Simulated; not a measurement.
Ideal-gas functions of AlFH₂SeSiZn (`[F][Al]1[Zn][SiH2][Se]1`) at 500 K and 1 bar, from a frequency run at PBE0-D4/def2-TZVP.

Molar mass 220.43 g/mol, point group Cs (symmetry number 1), electronic degeneracy 1, moments of inertia 355.12, 408.268, 757.52 u Å². Harmonic wavenumbers (cm⁻¹, unscaled): 63, 128, 136, 155, 256, 306, 321, 378, 398, 607, 659, 847, 934, 2202, 2217.

Use S(trans) = R[1.5 ln M + 2.5 ln T − 1.1517]; rotational temperatures θ = 24.2544 K / I; S(rot) = R[ln(√π/σ · √(T³/θAθBθC)) + 1.5]; for each mode x = 1.438777 ν̃/T, S = R[x/(eˣ − 1) − ln(1 − e⁻ˣ)] and H = RT x/(eˣ − 1); 1 cm⁻¹ = 0.0119627 kJ/mol; R = 8.31446 J/(mol·K).

Problem. By hand: the entropy, in J/(mol·K).

Solution. Translation 186.9. Rotation: θ = 0.0683, 0.0594, 0.032 K, giving 131.9. Vibration, mode by mode: 22.52, 16.67, 16.17, 15.10, 11.04, 9.64, 9.26, 8.01, 7.63, 4.66, 4.14, 2.70, 2.22, 0.11, 0.10, in all 130.0. Electronic 0.0. Sum 448.8 J/(mol·K).

Problem. By hand: H − E and G − E in kJ/mol, counted from the electronic energy.

Solution. Zero-point energy ½ × 9607 × 0.0119627 = 57.5; thermal vibration 31.2; translation, rotation and pV give 4 RT = 16.6. H − E = 105.3 kJ/mol, and G − E = 105.3 − 500 × 448.8/1000 = -119.1 kJ/mol.

Vibration gives 29 % of the entropy, 55.4 J/(mol·K) of it from the modes under 150 cm⁻¹: soft modes count most, and the harmonic formula is weakest for them.

Wall times of runs on this molecule (7 atoms): PBE0-D4/def2-TZVP relaxation, 64 s; PBE0-D4/def2-TZVP vibrational analysis, 3.9 min. They ran on 4 threads of Arm Neoverse V2. The hosts were shared, and the program was a development build.
